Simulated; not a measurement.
A run on C₃H₅Cl₃HfTe (`C=CC[Te][Hf]([Cl])([Cl])[Cl]`) with other settings.

```yaml
crystal:
  periodic: [false, false, false]
  atoms:
    - {symbol: C, position_ang: [0.322574, -1.088960, 0.867327]}
    - {symbol: C, position_ang: [-0.824579, -0.217373, 0.853030]}
    - {symbol: C, position_ang: [-1.863117, -0.375769, 0.048392]}
    - {symbol: Te, position_ang: [-1.386951, 0.897262, -1.662062]}
    - {symbol: Hf, position_ang: [1.303587, 1.045596, -0.825371]}
    - {symbol: Cl, position_ang: [1.841050, 2.164065, 1.206995]}
    - {symbol: Cl, position_ang: [2.834414, -0.860825, -1.500120]}
    - {symbol: Cl, position_ang: [1.893321, 2.497098, -2.445652]}
    - {symbol: H, position_ang: [0.440173, -2.010577, 0.239574]}
    - {symbol: H, position_ang: [1.189708, -0.913196, 1.673895]}
    - {symbol: H, position_ang: [-0.860857, 0.569506, 1.561490]}
    - {symbol: H, position_ang: [-2.780198, -0.211349, 0.527405]}
    - {symbol: H, position_ang: [-2.109265, -1.324883, -0.306625]}
basis:
  gaussian: {orbitals: def2-TZVP, fitting: {mean_field: def2-universal-jkfit}}
magnetization: {spin_polarized: false, initial_magnetization: 2}
hamiltonian: {xc: {name: HF}}
correlation: {method: rpa}
accuracy: high
```

```sh
$ dft run in.yaml --threads 2 --pin off --events-out ev --progress --plain --max-ram 20480MiB --backend cuda --devices 0, --max-vram 18GiB
```

It prints (some lines left out):

```
Functional definition: HF
1144 factors; integrals over basis functions are off by at most 5.0e-1 eV
mean field evaluation 1: about -49236.2093 eV, gradient 4.8e1 eV
mean field evaluation 2: about -49229.9144 eV, gradient 6.4e1 eV
mean field evaluation 4: about -49243.6421 eV, gradient 6.0e0 eV
mean field evaluation 8: about -49243.8559 eV, gradient 6.2e-1 eV
mean field evaluation 16: about -49243.8969 eV, gradient 1.4e-1 eV
mean field evaluation 32: about -49243.6739 eV, gradient 1.6e0 eV
mean field evaluation 64: about -49244.3388 eV, gradient 2.1e-1 eV
mean field evaluation 96: about -49239.8417 eV, gradient 3.3e0 eV
mean field evaluation 128: about -49243.9626 eV, gradient 2.7e-1 eV
mean field evaluation 160: about -49243.9520 eV, gradient 2.6e-2 eV
mean field -49244.33922282 eV, -1809.6960874265 hartree, gradient 3.0e-8 eV, S^2 2.000000; 17 other end points of the search recorded, 0 dependent functions left out
mean field evaluation 224: about -49244.1819 eV, gradient 2.8e-1 eV
22 core orbitals not correlated: weight in the atoms' cores, before any rotation towards them, 1.000 or more for the frozen orbitals, at most 0.000 for the correlated occupied ones
reference -49244.33922282 eV, -1809.6960874265 hartree; 34, 32 occupied and 268, 270 virtual orbitals, 1144 factors
Total energy: -49297.29287708 eV, -1811.6420983273 hartree
```

Hardware: 2 threads of an AMD EPYC 7R13 on a shared host and a share of an NVIDIA H100 80 GB. Wall time 52 s, peak host memory 1.4 GiB.
